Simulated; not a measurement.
All-electron atom: the iridium ion Ir+ in [Xe] 4f14 5d7 6s1 (the NIST ground configuration).

Calculated with a radial shooting solver on a logarithmic mesh with Libxc functionals: scalar-relativistic Kohn-Sham, PBE, spin-polarised, spherical densities, finite nucleus; open shells are filled with parallel spins first (spin-orbit coupling, left out, can overturn this in heavy ions); Fermi nuclear charge, rms radius 5.4032 fm.

Energy parts (Ry):
total: -35647.6428
kinetic: 39613.9923
electron-nucleus: -88396.4927
Hartree: 13826.6050
exchange-correlation: -691.7473

Orbitals (lengths in bohr, moments of r in powers of bohr; <r^-3> diverges for s and p1/2; r(max) is where P^2 peaks):
orbital,occ.,eigenvalue (Ry),r(max),<1/r>,<r^-3>,<r>
1s up,1,-5593.875,0.01082,92.15,-,0.01744
1s down,1,-5593.874,0.01082,92.15,-,0.01744
2s up,1,-979.1225,0.06230,21.59,-,0.07362
2s down,1,-979.1086,0.06230,21.59,-,0.07362
2p up,3,-850.9387,0.05138,19.36,23040,0.06624
2p down,3,-850.9274,0.05138,19.36,23040,0.06624
3s up,1,-229.4708,0.1757,8.002,-,0.1905
3s down,1,-229.4655,0.1757,8.002,-,0.1905
3p up,3,-191.9694,0.1745,7.338,5218,0.1913
3p down,3,-191.9634,0.1745,7.338,5218,0.1913
3d up,5,-150.6238,0.1421,6.917,657.5,0.1733
3d down,5,-150.6138,0.1421,6.917,657.5,0.1733
4s up,1,-49.42621,0.3972,3.418,-,0.4234
4s down,1,-49.41232,0.3973,3.417,-,0.4234
4p up,3,-37.12162,0.4174,3.095,1238,0.4505
4p down,3,-37.10850,0.4175,3.094,1238,0.4505
4d up,5,-21.99122,0.4262,2.766,135.2,0.4785
4d down,5,-21.97587,0.4263,2.766,135.2,0.4783
4f up,7,-5.17915,0.3951,2.314,24.96,0.5361
4f down,7,-5.15490,0.3950,2.318,25.04,0.5343
5s up,1,-7.84557,0.8919,1.373,-,0.9802
5s down,1,-7.74167,0.8896,1.380,-,0.9760
5p up,3,-4.68457,1.005,1.161,196.0,1.137
5p down,3,-4.55084,1.001,1.170,199.7,1.130
5d up,5,-1.19355,1.302,0.7857,11.00,1.666
5d down,2,-1.02269,1.291,0.7870,11.16,1.675
6s up,1,-1.05233,2.308,0.4756,-,2.666
6s down,0,-0.90768,2.349,0.4593,-,2.754
6p up,0,-0.56568,2.995,0.3517,15.74,3.560
6p down,0,-0.46458,3.147,0.3303,12.96,3.769

The highest occupied level is 5d down at -13.914 eV. Spin moment in Bohr magnetons: 4. The spin density at the nucleus is 124.3 e/bohr^3 (1s 0.3, 2s -1.4, 3s 0.1, 4s 1.7, 5s -15.7, 6s 139.2).

Run time: the calculation behind this took 0.43 s (wall time) on one thread (processor not recorded).
